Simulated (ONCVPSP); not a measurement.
## Pseudopotential generation for Lu (Z = 71): ONCV, PBE, fully relativistic.

Input for ONCVPSP 4.0.1:

```
# ATOM AND REFERENCE CONFIGURATION
# atsym  z   nc   nv     iexc    psfile
  Lu 71.00   10    4        4      upf
#
#   n    l    f
    1    0    2.00
    2    0    2.00
    2    1    6.00
    3    0    2.00
    3    1    6.00
    3    2   10.00
    4    0    2.00
    4    1    6.00
    4    2   10.00
    4    3   14.00
    5    0    2.00
    5    1    6.00
    5    2    1.00
    6    0    2.00
#
# PSEUDOPOTENTIAL AND OPTIMIZATION
# lmax
    2
#
#   l,   rc,      ep,       ncon, nbas, qcut
    0    1.75    0.00    3    7    5.70
    1    1.25    0.00    4    6    7.90
    2    3.30    0.00    4    9    3.90
#
# LOCAL POTENTIAL
# lloc, lpopt,  rc(5),   dvloc0
    4    5    1.15    1.00
#
# VANDERBILT-KLEINMAN-BYLANDER PROJECTORs
# l, nproj, debl
    0    2    2.10
    1    2    3.30
    2    1    2.10
#
# MODEL CORE CHARGE
# icmod, fcfact, rcfact
    1    0.15    0.00
#
# LOG DERIVATIVE ANALYSIS
# epsh1, epsh2, depsh
   -4.00    5.00    0.02
#
# OUTPUT GRID
# rlmax, drl
    6.00    0.01
#
# TEST CONFIGURATIONS
# ncnf
    4
# nvcnf
#   n    l    f
    4
    5    0    2.00
    5    1    6.00
    5    2    1.00
    6    0    1.00
#
    4
    5    0    2.00
    5    1    6.00
    5    2    1.00
    6    0    0.00
#
    4
    5    0    2.00
    5    1    6.00
    5    2    0.00
    6    0    0.00
#
    4
    5    0    2.00
    5    1    5.00
    5    2    1.00
    6    0    2.00
#
```

Command:

```bash
oncvpspr.x < Lu.dat > Lu.out
```

Output (shortened: citation, most of the input echo, consistency checks and plot data are left out):

```
ONCVPSP  (Optimized Norm-Conservinng Vanderbilt PSeudopotential)
relativistic version 4.0.1

test_data: must have ncon+3 <= nbas <= ncon+5, l=   1
 for nproj=2
ERROR: test_data found   1 ERROR; stopping
```

The run stopped because the input breaks a rule of the program on the basis size: nbas must lie between ncon + 3 and ncon + 5.

The run took about 0.01 s on one core of a shared server CPU.
